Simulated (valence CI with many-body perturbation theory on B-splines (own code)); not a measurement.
## At LXXII: magnetic and hyperfine properties of the levels

Computed by configuration interaction combined with many-body perturbation theory (CI+MBPT): four valence electrons over a frozen Dirac-Fock core [Ne], a basis of 11 s, 11 p, 9 d, 7 f, 5 g, 2 h, 1 i functions for each j, with the one-electron correlation potential Σ1 (screened to all orders), the two-electron term Σ2, the three-electron term Σ3, Breit, model QED; selected single and double excitations, second order for the rest (own B-spline code, finite nucleus).

No measured spectrum was set against this ion. As an estimate, large intervals hold to a few tenths of a per cent, small ones and those within an open d or f shell to about a per cent.

A/g_I is the dipole constant over the nuclear g factor μ/I (μ in nuclear magnetons, uniformly magnetised nucleus), B/Q the quadrupole constant per barn. Both hold the static response of the core; the bare values leave it out. Large factors of s and p1/2 electrons are usually good to 5 to 10 %; those of open d and f shells near neutrality can be off by tens of per cent, and small factors of p3/2, d and f electrons come from cancelling terms and can be off by a factor of two or in sign, in half-filled shells by more. B is blank for J = 1/2, where it vanishes, and for nearly pure S terms. Energies count from the lowest level. Levels with J = 0 are left out.

Levels are named by their leading jj configuration (3d3/2^4 stands for four electrons in 3d with j = 3/2), which in mixed levels can hold well under half, so a name can repeat and another be missing. Letters in brackets count levels of one name in rising energy.

| Level | E (Ry) | g | A/g_I (MHz) | A/g_I bare | B/Q (MHz/b) | B/Q bare |
| --- | --- | --- | --- | --- | --- | --- |
| (3s^2 3p1/2 3p3/2) J=1 | 50.71 | 1.484 | -554000 | -540000 | 365000 | 360000 |
| (3s^2 3p1/2 3p3/2) J=2 | 51.50 | 1.152 | 1260000 | 1240000 | 694000 | 686000 |
| (3s 3p1/2^2 3p3/2) J=2 | 66.39 | 1.499 | 3080000 | 3030000 | 693000 | 685000 |
| (3s 3p1/2^2 3p3/2) J=1 | 68.63 | 1.046 | -2080000 | -2040000 | 343000 | 340000 |
| (3s^2 3p1/2 3d3/2) J=2 | 70.00 | 0.750 | 1150000 | 1140000 | 150000 | 153000 |
| (3s^2 3p1/2 3d3/2) J=1 | 74.12 | 0.889 | -1130000 | -1100000 | 133000 | 133000 |
| (3s^2 3p1/2 3d5/2) J=2 | 83.11 | 1.276 | -520000 | -506000 | 112000 | 114000 |
| (3s^2 3p1/2 3d5/2) J=3 | 83.27 | 1.096 | 723000 | 716000 | 122000 | 125000 |
| (3s 3p1/2^2 3d3/2) J=1 | 86.06 | 0.454 | -2640000 | -2580000 | 63700 | 65300 |
| (3s 3p1/2^2 3d3/2) J=2 | 86.73 | 1.106 | 2990000 | 2940000 | 124000 | 127000 |
| (3s 3p1/2^2 3d5/2) J=3 | 98.76 | 1.330 | 1980000 | 1950000 | 118000 | 121000 |
| (3s 3p1/2^2 3d5/2) J=2 | 99.99 | 1.030 | -1810000 | -1770000 | 94800 | 97500 |
| (3s^2 3p3/2^2) J=2 | 102.87 | 1.310 | 357000 | 355000 | 34900 | 34500 |
| (3s 3p1/2 3p3/2^2) J=2 [a] | 116.15 | 1.524 | 1900000 | 1870000 | 99100 | 97900 |
| (3s 3p1/2 3p3/2^2) J=3 | 117.85 | 1.306 | 2710000 | 2660000 | 29400 | 29200 |
| (3s 3p1/2 3p3/2^2) J=2 [b] | 119.96 | 1.087 | 339000 | 339000 | -21000 | -20500 |
| (3s 3p1/2 3p3/2^2) J=1 [a] | 120.10 | 1.258 | 1930000 | 1900000 | -482000 | -477000 |
| (3s 3p1/2 3p3/2^2) J=1 [b] | 121.18 | 1.326 | 2200000 | 2170000 | 406000 | 402000 |
| (3s^2 3p3/2 3d3/2) J=3 | 123.98 | 1.068 | 352000 | 353000 | 814000 | 809000 |
| (3s^2 3p3/2 3d3/2) J=1 | 124.64 | 1.115 | 456000 | 455000 | -364000 | -362000 |
| (3s^2 3p3/2 3d3/2) J=2 | 124.68 | 1.053 | -35200 | -27200 | -45600 | -45100 |
| (3s^2 3p3/2 3d5/2) J=4 | 133.24 | 1.233 | 179000 | 181000 | 885000 | 879000 |
| (3s^2 3p3/2 3d5/2) J=2 | 134.17 | 1.212 | 114000 | 118000 | -471000 | -465000 |
| (3s 3p1/2 3p3/2 3d3/2) J=2 [a] | 134.28 | 1.129 | 746000 | 739000 | -33300 | -32900 |
| (3s 3p1/2 3p3/2 3d3/2) J=1 [a] | 134.99 | 1.109 | 1060000 | 1040000 | -330000 | -328000 |
| (3s 3p1/2 3p3/2 3d3/2) J=3 [a] | 135.50 | 1.115 | 1750000 | 1720000 | 265000 | 264000 |
| (3s^2 3p3/2 3d5/2) J=3 | 135.97 | 1.205 | 196000 | 198000 | -46100 | -42800 |
| (3p1/2^2 3p3/2^2) J=2 | 136.34 | 1.214 | 1130000 | 1120000 | -50000 | -50300 |
| (3s^2 3p3/2 3d5/2) J=1 | 136.93 | 1.069 | -60600 | -53400 | 118000 | 118000 |
| (3s 3p1/2 3p3/2 3d3/2) J=4 | 137.03 | 1.138 | 2120000 | 2090000 | 744000 | 740000 |
| (3s 3p1/2 3p3/2 3d3/2) J=2 [b] | 138.20 | 0.907 | 1370000 | 1350000 | -253000 | -249000 |
| (3s 3p1/2 3p3/2 3d3/2) J=3 [b] | 138.88 | 1.211 | 1730000 | 1700000 | 616000 | 610000 |
| (3s 3p1/2 3p3/2 3d3/2) J=1 [b] | 139.28 | 1.617 | 4420000 | 4340000 | 253000 | 251000 |
| (3s 3p1/2 3p3/2 3d3/2) J=3 [c] | 139.61 | 0.970 | 392000 | 392000 | 602000 | 599000 |

Time and hardware: the calculation behind this needed 3.5 min on one thread of Arm Neoverse V1. The host was shared with other jobs.
